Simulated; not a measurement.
Os+, 75 electrons, occupied as [Xe] 4f14 5d6 6s0.5 7s0.5 (fractional occupations, a model configuration). Calculated with a radial shooting solver on a logarithmic mesh with Libxc functionals: scalar-relativistic Kohn-Sham, exchange-only B88, spin-polarised, spherical densities, finite nucleus; open shells are filled with parallel spins first (spin-orbit coupling, left out, can overturn this in heavy ions); Fermi nuclear charge, rms radius 5.4126 fm.

Normalised radial functions P(r) = r R(r), r in bohr:

```
   r/bohr * 4f up (the largest magnitude, 1.33, reaches the edge; | marks zero)
 0.002095 *
  0.00344 *
 0.005604 *
 0.009203 *
  0.01511 *
  0.02462 *
  0.04043 |*
  0.06639 |  *
   0.1081 |         *
   0.1776 |                           *
   0.2916 |                                                 *
   0.4751 |                                                      *
   0.7801 |                                  *
    1.281 |           *
    2.087 | *
    3.427 *
    5.628 *
    9.168 *
    15.06 *
```

4f up: eigenvalue -60.929 eV, 0 radial nodes, <r> = 0.558 bohr, 90 % of the charge inside 0.913 bohr.

Run time: the run behind this took 0.51 s of wall time on one thread (processor not recorded).
